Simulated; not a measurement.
CrCl tetracyanoporphyrin (C₂₄H₈ClCrN₈). The state is a quartet with charge 0. Geometry PBE-D4/def2-SVP, basis def2-SVP.

```xyz
42

N    -3.734   -4.306    2.050
C    -2.999   -3.478    1.658
C    -2.099   -2.470    1.182
C    -1.533   -2.657   -0.095
C    -1.801   -3.797   -0.941
C    -1.076   -3.609   -2.089
C    -0.374   -2.356   -1.930
N    -0.651   -1.789   -0.704
C     0.482   -1.801   -2.903
C     0.654   -2.531   -4.124
N     0.798   -3.132   -5.122
C     1.183   -0.585   -2.771
C     2.059   -0.040   -3.782
C     2.539    1.144   -3.285
C     1.949    1.308   -1.977
N     1.132    0.241   -1.668
C     2.189    2.414   -1.135
C     3.070    3.433   -1.621
N     3.795    4.268   -2.018
C     1.633    2.594    0.148
C     1.901    3.734    0.994
C     1.177    3.545    2.143
C     0.475    2.293    1.984
N     0.770    1.715    0.767
C    -0.389    1.743    2.952
C    -0.579    2.484    4.163
N    -0.731    3.089    5.158
C    -1.081    0.521    2.825
C    -1.957   -0.024    3.836
C    -2.438   -1.207    3.339
C    -1.849   -1.371    2.029
N    -1.013   -0.316    1.731
H    -2.462   -4.630   -0.677
H    -1.012   -4.255   -2.972
H     2.273   -0.515   -4.746
H     3.232    1.852   -3.753
H     2.564    4.566    0.731
H     1.116    4.189    3.027
H    -2.168    0.449    4.802
H    -3.129   -1.917    3.807
Cr   -0.113    0.071   -0.060
Cl   -1.802    1.130   -0.952
```

| run | HOMO (eV) | LUMO (eV) |
| --- | --- | --- |
| A | -5.89 | -4.64 |
| B | -6.89 | -4.25 |
| C | -7.12 | -4.25 |
| D | -5.65 | -4.39 |
| E | -6.51 | -4.75 |

B3LYP takes the VWN-RPA correlation. Single mean-field runs in def2-SVP are fitted with def2-universal-jkfit.

HOMO and LUMO are taken over both spins.

The runs used B3LYP, BLYP, PBE, PBE0, r2SCAN. Estimate which is which.

A PBE (0 % exact exchange); B B3LYP (20 % exact exchange); C PBE0 (25 % exact exchange); D BLYP (0 % exact exchange); E r2SCAN (0 % exact exchange). Exact exchange lowers occupied and raises empty levels; among semilocal functionals meta-GGAs tend to open the gap a little, and such runs are hard to tell apart. The gap grows from 1.25 eV (PBE) to 2.87 eV (PBE0).

Cost: 5 timed runs behind this (inputs of 42 atoms) needed 7.5 to 13 s of wall time each (median 8.6 s), on one NVIDIA H100 GPU, with 2 threads of AMD EPYC 7R13. For example: PBE-D4/def2-SVP single point, 7.5 s. Launch command: `dft run in.yaml --threads 2 --pin off --events-out ev --progress --plain --max-ram 20480MiB --backend cuda --devices 0, --max-vram 18GiB`. The hosts and some GPUs were shared, and the program was a development build.
